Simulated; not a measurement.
A set of 12 reactions (substitution), with CCSD(T)/CBS values in kJ/mol:

```
                                                                                  reaction     ΔE
`C[SiH2][SnH2][CH3]` + `[OH][SnH]([OH])[Cl]` → `C[O][SnH]([OH])[Cl]` + `[CH3][SnH2][SiH3]`   98.2
                                `CC(F)[SiH2][SiH3]` + H₂Te → `CC(F)[TeH]` + `[SiH3][SiH3]`   16.8
                `CO[Si](O)(O)O` + `[F][In]([F])[SH]` → `C[S][In]([F])[F]` + `O[Si](O)(O)O`  -49.5
                                  `C[SiH2]C[S][AlH2]` + `SS` → `C[SiH2]CSS` + `[AlH2][SH]`  -51.4
                                    `CC(C)(C)C` + `[NH2][GaH2]` → `C[NH][GaH2]` + `CC(C)C`   50.9
                                                       `NC/C=C\F` + H–F → `F/C=C\CF` + NH₃   14.4
                                                      `C=CC(F)Cl` + H₂S → `C=CC(F)S` + HCl  -13.3
                                            `CSB(O)Cl` + `[SH][K]` → `C[S][K]` + `OB(S)Cl`   35.8
                                             `CC(C)(C)C` + `CNC=O` → `CN(C)C=O` + `CC(C)C`   28.3
                                         `[AlH2][CH2]CBr` + CH₃SH → `CSC[CH2][AlH2]` + HBr  -49.1
                                          `O[Si](O)(F)CF` + `C=N` → `C=NCF` + `O[SiH](O)F`    7.1
                                 `C=C(Cl)CC` + `O[Si](O)(O)S` → `CCS[Si](O)(O)O` + `C=CCl`   27.6
```

Program: an electronic-structure code. Geometries: PBE0-D4/def2-TZVP. ΔE: electronic, gas phase. CBS: MP2 limit from def2 TZ/QZ plus the TZ coupled-cluster correction, frozen cores. This one scheme is used for every species. Double bonds are as drawn, so ΔE can hold a change between cis and trans. Functionals use def2-TZVPP. B3LYP here is the variant with VWN-RPA as its local correlation; programs differ in this. Elements past krypton have def2 core potentials. For Br, Ga, In, K, Sn, Te outer-core shells are correlated without core-valence functions, which leaves a few kJ/mol of doubt a bond. Scalar relativity is left out up to krypton. Each species was taken in one conformer, which may not be the lowest. Close contacts that the SMILES don't draw, and that count in the energies: Al···S 2.49 Å in `CSC[CH2][AlH2]`.

Give the mean, mean absolute and largest difference (level minus CCSD(T)/CBS, kJ/mol) for: r2SCAN-D4, ωB97X-V, ωB97M-V, B2PLYP, B3LYP, HF/def2-TZVPP, SCS-MP2/def2-TZVPP, CCSD/def2-TZVPP, CCSD(T)/def2-TZVPP, HF/def2-QZVPP, SCS-MP2/def2-QZVPP, HF/CBS(def2), MP2/CBS(def2), CCSD/CBS(def2). (Estimate.)

The calculation gave: 
```csv
level,mean,mean absolute,largest
r2SCAN-D4,-2.0,3.4,-12.5
ωB97X-V,-1.2,3.9,-10.4
ωB97M-V,0.2,2.7,-9.1
B2PLYP,-1.7,4.9,10.8
B3LYP,-2.8,8.1,18.7
HF/def2-TZVPP,-0.8,10.8,27.0
SCS-MP2/def2-TZVPP,-0.3,2.3,5.1
CCSD/def2-TZVPP,0.5,3.1,6.5
CCSD(T)/def2-TZVPP,0.0,2.0,4.9
HF/def2-QZVPP,-0.6,10.7,27.3
SCS-MP2/def2-QZVPP,-0.2,1.4,4.5
HF/CBS(def2),-0.6,10.7,27.3
MP2/CBS(def2),0.7,3.8,8.1
CCSD/CBS(def2),0.6,1.2,4.6
```

The largest T1 diagnostic in the set is 0.016, for `[F][In]([F])[SH]` (customary mark 0.02).

CCSD(T)/CBS is a level of theory with its own doubt, and the functionals carry their triple-zeta basis error, so these figures describe this set and don't rank the functionals.

Wall-clock times of runs on species here (2 to 17 atoms): PBE0-D4/def2-TZVPP single point (46 runs), 0.15 to 15 s each on 2 to 4 threads, plus one NVIDIA H100 GPU for 3 of the runs; wB97X-V/def2-TZVPP single point (46 runs), 0.4 to 14 s each on 2 to 4 threads, plus one NVIDIA H100 GPU for 3 of the runs; wB97M-V/def2-TZVPP single point (46 runs), 0.55 to 21 s each on 2 to 4 threads, plus one NVIDIA H100 GPU for 3 of the runs; CCSD(T)/def2-QZVPP single point (15 runs), 0.75 to 59 s each on 2 to 4 threads, plus one NVIDIA H100 GPU for 2 of the runs; PBE0-D4/def2-TZVP relaxation (46 runs), 0.6 to 95 s each on 2 to 4 threads, plus one NVIDIA H100 GPU for 4 of the runs; PBE0-D4/def2-TZVP vibrational analysis (33 runs), 1.2 s to 4.1 min each on 2 to 4 threads. They ran on various AMD EPYC, Arm Neoverse and Intel Xeon processors (where recorded). Some hosts and some GPUs were shared with other jobs. The program was a development build.
